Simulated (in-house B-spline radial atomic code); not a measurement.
A run on Nb VI (Nb5+) (an excited or competing configuration) that did not converge. Method: scalar-relativistic (X2C) wB97X, spin-polarised, spherical fractional occupations, exact exchange averaged over the configuration, Fermi nucleus of rms radius 4.324 fm; computed with an all-electron radial atomic-structure program (B-spline basis).

Command:
```bash
python run_scf.py task.json out
```
Settings (nuclear radius in fm, mass in u):
```
Z                41
configuration    [Ar] 3d10 4s2 4p5 4f1
hamiltonian      x2c
method           wb97x
spin_polarised   True
nucleus          fermi
rms_radius       4.324
atomic_mass      92.90637
speed_of_light   137.035999084
exact_exchange   averaged over the configuration
```

First and last ten iterations of the last attempt (damped for 15 steps, keeping 80 % of the old Fock matrix, then DIIS):
```
 iter        energy (Eh)    residual
    1       -3807.672308    4.69e-01
    2       -3811.085885    2.52e-01
    3       -3811.599264    1.68e-01
    4       -3811.847282    1.12e-01
    5       -3811.966405    7.38e-02
    6       -3812.023496    4.85e-02
    7       -3812.050894    3.19e-02
    8       -3812.064101    2.19e-02
    9       -3812.070515    1.60e-02
   10       -3812.073661    1.18e-02
  111       -3812.076889    4.92e-06
  112       -3812.076889    2.16e-06
  113       -3812.076889    2.72e-06
  114       -3812.076889    4.42e-06
  115       -3812.076889    4.12e-06
  116       -3812.076889    1.52e-06
  117       -3812.076889    1.66e-06
  118       -3812.076889    3.10e-06
  119       -3812.076889    2.03e-06
  120       -3812.076889    2.26e-06
 not converged after 120 iterations
```

The smallest residual met was 9.1e-07; the threshold is about 4e-07. Over the last five steps the energy moves by less than 1e-08 hartree, but the orbitals didn't meet the threshold. Run time, properties included: 14 s on 1 thread of Intel(R) Xeon(R) Platinum 8488C (shared host).
